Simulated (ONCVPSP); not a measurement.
## Pseudopotential generation for Ra: ONCV, PBE, scalar-relativistic.

```json
{
 "Element": "Ra (Z = 88)",
 "Generator": "ONCVPSP 4.0.1",
 "Type": "optimised norm-conserving Vanderbilt (ONCV)",
 "Functional": "PBE",
 "Relativity": "scalar-relativistic",
 "Frozen core": "[Xe] 4f14 5d10",
 "Valence charge": "10",
 "Reference configuration": "6s2 6p6 7s2",
 "Partial waves": "6s+7s: rc 2.45 bohr, ncon 4, nbas 7, qcut 4 1/bohr, 2 projectors; 6p: rc 2.30 bohr, ncon 3, nbas 7, qcut 2.8 1/bohr, 2 projectors, debl 2.4 Ha; d scattering state at 0.04 Ha: rc 2.70 bohr, ncon 4, nbas 7, qcut 4.1 1/bohr, 2 projectors, debl 1.4 Ha",
 "Local potential": "polynomial inside 2.15 bohr (lpopt 1, dvloc0 0 Ha)",
 "Core correction": "Teter function, fcfact 5.5, rcfact 1.3"
}
```

In the d channel the program set the typed energies aside and used 0.050, 1.450 Ha.

All-electron outer shells of the reference configuration (PBE, scalar-relativistic, ld1.x):

```csv
shell,level (eV),outermost node (bohr),outermost maximum (bohr)
6s,-34.97,0.86,1.53
6p,-16.58,0.98,1.84
7s,-3.28,2.00,4.10
```

Question: Estimate the cutoffs (Ha) at which the residual kinetic energy of the hardest occupied pseudo-wave falls to 1 and 0.1 mHa per electron.

Answer: 11 Ha and 33 Ha.

Question: Does the potential have ghost states?

Answer: No bound ghost flagged; GHOST(+) flagged for s at 112.4 eV.

Question: Which valence shell sets the plane-wave cutoff?

Answer: 6p: 11 Ha for 1 mHa per electron, against 7 Ha for 6s.

Question: Tests: 6s2 6p6 7s1; 6s2 6p6 7s0; 6s2 6p6 7s1.5; 6s2 6p5 7s2. Which has the largest error in its energy relative to the reference configuration, and how large is it?

Answer: 6s2 6p5 7s2, with -39 meV (all-electron minus pseudo) on +20.80 eV.

Time and hardware: the ONCVPSP run behind this took 5.7 s of wall time on one thread (processor not recorded).
